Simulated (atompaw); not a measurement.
# Pseudopotential generation for K: PAW (atompaw), PBEsol, scalar-relativistic.

atompaw 4.2.0.5 was run on this input:

```
K 19
GGA-PBESOL scalarrelativistic loggrid 1500 logderivrange -3 5 201
4 4 0 0 0 0
4 0 1
4 1 0
0 0 0
c
c
c
v
c
v
v
2
3.00 3.00 2.70 2.40
y
1.45
n
n
y
0.45
n
custom rrkj gramschmidtortho sinc
3 0 troulliermartins
3.00
3.00
2.30
3.00
3.00
PWSCFOUT
UPFDX 0.0125d0 UPFXMIN -7.d0 UPFZMESH 19.d0
END
```

Command:

```bash
atompaw < K.input > K.log
```

Resulting log (summary file):

```
[... start of the log left out ...]
 Total energy
   Total                    :    -1202.56929739800626
   Valence                  :      -89.73764779233967

 PAW parameters:
       lmax =            2
         rc =    3.0079984060674043
        irc =         1095
   rc_shape =    3.0079984060674043
    rc_vloc =    2.7073097614732218
    rc_core =    2.4170131337610767
   Vloc: Norm-conserving Troullier-Martins with l= 3;e=   0.0000E+00
   Projector type: RRKJ pseudization + Gram-Schmidt ortho.
   Sinc^2 compensation charge shape zeroed at rc

 Number of basis functions     5
 No.   n  nodes  l      Energy         Cp coeff         Occ
  1    4    3    0   -0.1691470E+00  0.1000000E+01  0.1000000E+01
  2  999    4    0    0.1450000E+01  0.1239778E+00  0.0000000E+00
  3    3    1    1   -0.1381567E+01  0.1000000E+01  0.6000000E+01
  4    4    2    1   -0.5840978E-01  0.1245554E+01  0.0000000E+00
  5  999    0    2    0.4500000E+00  0.1000000E+01  0.0000000E+00

 Eigenvalues of overlap operator (in the basis of projectors):
    1       -2.60805805E+00
    2        1.55394635E-01
    3        5.52932198E-01
    4        2.09191694E+00
    5        5.23936217E+01

The overlap operator has at least one negative eigenvalue!
It might be not positive definite...
Program is stopping.
This probably means that your projectors are too similar
or that your PAW basis is incomplete.
Advice: try to change your input parameters (f.i. : reference energies).
```

The run stopped because the overlap operator built from these waves and projectors is not positive definite.

The run took about 1.9 s on one core of a shared server CPU.
